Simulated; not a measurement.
Th, configuration [Rn] 6d2 7d2 (not the ground configuration). Method: scalar-relativistic Kohn-Sham, LDA (Slater exchange, VWN5 correlation), spin-polarised, spherical densities, point nucleus; open shells are filled with parallel spins first (spin-orbit coupling, left out, can overturn this in heavy ions); computed with a radial shooting solver on a logarithmic mesh with Libxc functionals.

Local quantities along the radius. ELF = 1/(1 + alpha^2) is the electron localisation function; alpha = (tau - tau_W)/tau_unif compares the Pauli kinetic energy density with that of the uniform gas (summed over spins); -r V(r) is the screened charge that the Kohn-Sham potential of spin up presents (atomic units); s = |grad rho|/(2 (3 pi^2)^(1/3) rho^(4/3)) is the reduced gradient. tau is taken from the large components.

r (bohr)	ELF	alpha	-r V(r)	s
0.001583	0.999	0.02663	89.01	0.7689
0.001888	0.999	0.02992	88.81	0.7247
0.002233	0.999	0.03402	88.59	0.6918
0.002663	0.998	0.03977	88.32	0.6665
0.003176	0.998	0.04768	88.00	0.6501
0.003757	0.997	0.05825	87.64	0.6424
0.00448	0.995	0.07422	87.20	0.6425
0.005299	0.991	0.09688	86.71	0.6505
0.006319	0.983	0.1334	86.11	0.6667
0.007535	0.964	0.1922	85.41	0.6899
0.008913	0.926	0.2837	84.65	0.7156
0.01063	0.837	0.4411	83.72	0.7385
0.01267	0.677	0.6913	82.66	0.7411
0.01499	0.492	1.015	81.50	0.7006
0.01788	0.361	1.329	80.11	0.5937
0.02132	0.340	1.393	78.54	0.4435
0.02522	0.422	1.169	76.84	0.3263
0.03007	0.576	0.8582	74.84	0.2808
0.03586	0.703	0.6505	72.59	0.3066
0.04242	0.744	0.5869	70.21	0.3686
0.05058	0.688	0.6740	67.45	0.4416
0.06031	0.523	0.9552	64.44	0.4745
0.07135	0.372	1.299	61.31	0.4061
0.08508	0.378	1.283	57.77	0.2613
0.1014	0.545	0.9131	54.00	0.2046
0.12	0.686	0.6758	50.20	0.2663
0.1431	0.684	0.6798	46.07	0.3858
0.1693	0.499	1.002	42.02	0.4668
0.2019	0.306	1.506	37.69	0.3581
0.2407	0.407	1.207	33.35	0.1677
0.2847	0.638	0.7532	29.27	0.1862
0.3395	0.717	0.6284	25.19	0.3246
0.4049	0.610	0.7997	21.49	0.4855
0.4789	0.387	1.258	18.33	0.5500
0.5711	0.335	1.409	15.38	0.4055
0.681	0.549	0.9065	12.77	0.3323
0.8056	0.660	0.7170	10.57	0.4362
0.9606	0.550	0.9045	8.574	0.5876
1.145	0.366	1.315	6.904	0.6350
1.355	0.369	1.308	5.605	0.5430
1.616	0.566	0.8761	4.520	0.5244
1.927	0.682	0.6828	3.670	0.6651
2.279	0.617	0.7884	3.039	0.8996
2.718	0.415	1.187	2.525	1.239
3.241	0.192	2.054	2.106	1.686
3.834	0.053	4.223	1.760	2.081
4.571	0.014	8.489	1.468	1.511
5.407	0.027	5.978	1.301	0.3195
6.448	0.109	2.860	1.196	0.2338
7.689	0.196	2.028	1.093	0.5948
9.096	0.207	1.957	0.9725	1.063
10.85	0.148	2.404	0.8195	1.797
12.93	0.065	3.799	0.6414	3.119
15.3	0.017	7.576	0.4618	5.660
18.24	0.002	20.74	0.2894	11.67
21.75	0.000	77.15	0.1567	27.21

On this mesh the ELF has minima near r = 0.021, 0.071, 0.20, 0.57, 1.1, 4.6 bohr, which separate the shells, and maxima near 0.042 (0.74), 0.12 (0.69), 0.34 (0.72), 0.81 (0.66), 1.9 (0.68), 9.1 (0.21).

Self-consistent cycle (total energy in hartree, residual of the potential): 1: -26433.18578, 8e+00; 2: -26434.49311, 5e+00; 3: -26434.07919, 7e-01; 4: -26433.85633, 5e-02; 5: -26433.85952, 1e-02; 6: -26433.86246, 4e-03; 7: -26433.86250, 1e-03; 8: -26433.86252, 7e-05; 9: -26433.86252, 5e-05; 10: -26433.86252, 2e-05; 11: -26433.86252, 3e-07; 12: -26433.86252, 2e-07; 13: -26433.86252, 1e-08.

Cost: the calculation behind this took 0.44 s on one thread (processor not recorded).
